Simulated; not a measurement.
Pt4+, configuration [Kr] 4d10 4f14 5s2 5p4 5d8 (not the ground configuration).

All-electron calculation, Dirac Kohn-Sham, PBE, spin-unpolarised, spherical densities, finite nucleus; open shells fill j = l - 1/2 first; Fermi nuclear charge, rms radius 5.427 fm. Program: a radial shooting solver on a logarithmic mesh with Libxc functionals.

Energy parts (eV):
part                       energy
total                  -501651.76
kinetic                 573615.84
electron-nucleus      -1256987.75
Hartree                 191384.22
exchange-correlation     -9664.07

Orbitals (lengths in bohr, moments of r in powers of bohr):
| orbital | occ. | eigenvalue (eV) | <r> | <r^2> | small-component weight |
|---|---|---|---|---|---|
| 1s1/2 | 2 | -78330.69 | 0.01715 | 0.0004063 | 8.75e-02 |
| 2s1/2 | 2 | -13797.77 | 0.07170 | 0.006146 | 2.00e-02 |
| 2p1/2 | 2 | -13230.68 | 0.05906 | 0.004356 | 2.01e-02 |
| 2p3/2 | 4 | -11501.69 | 0.06749 | 0.005546 | 1.79e-02 |
| 3s1/2 | 2 | -3284.025 | 0.1866 | 0.03995 | 6.66e-03 |
| 3p1/2 | 2 | -3028.537 | 0.1768 | 0.03646 | 6.61e-03 |
| 3p3/2 | 4 | -2648.467 | 0.1923 | 0.04291 | 5.98e-03 |
| 3d3/2 | 4 | -2221.596 | 0.1676 | 0.03298 | 5.86e-03 |
| 3d5/2 | 6 | -2139.666 | 0.1723 | 0.03474 | 5.69e-03 |
| 4s1/2 | 2 | -750.0221 | 0.4150 | 0.1946 | 2.24e-03 |
| 4p1/2 | 2 | -641.4429 | 0.4178 | 0.1989 | 2.15e-03 |
| 4p3/2 | 4 | -550.9186 | 0.4516 | 0.2320 | 1.91e-03 |
| 4d3/2 | 4 | -372.7193 | 0.4614 | 0.2464 | 1.71e-03 |
| 4d5/2 | 6 | -355.8729 | 0.4726 | 0.2582 | 1.65e-03 |
| 5s1/2 | 2 | -155.8224 | 0.9421 | 0.9943 | 5.66e-04 |
| 4f5/2 | 6 | -128.1380 | 0.5099 | 0.3157 | 1.27e-03 |
| 4f7/2 | 8 | -124.6648 | 0.5169 | 0.3246 | 1.25e-03 |
| 5p1/2 | 2 | -120.5440 | 1.014 | 1.158 | 4.89e-04 |
| 5p3/2 | 2 | -104.7686 | 1.102 | 1.367 | 4.21e-04 |
| 5d3/2 | 4 | -55.9581 | 1.382 | 2.190 | 2.67e-04 |
| 5d5/2 | 4 | -54.0752 | 1.419 | 2.307 | 2.54e-04 |
| 6s1/2 | 0 | -44.1908 | 2.186 | 5.318 | 1.23e-04 |
| 6p1/2 | 0 | -35.2809 | 2.472 | 6.808 | 9.74e-05 |
| 6p3/2 | 0 | -32.6729 | 2.646 | 7.790 | 8.71e-05 |
| 5f5/2 | 0 | -18.5458 | 2.981 | 10.23 | 5.28e-05 |
| 5f7/2 | 0 | -18.4804 | 2.999 | 10.34 | 5.22e-05 |

The highest occupied level is 5d5/2 at -54.075 eV. The electron density at the nucleus is 1.974e+06 e/bohr^3.

Timing: the run behind this needed 0.17 s of wall time on one thread (processor not recorded).
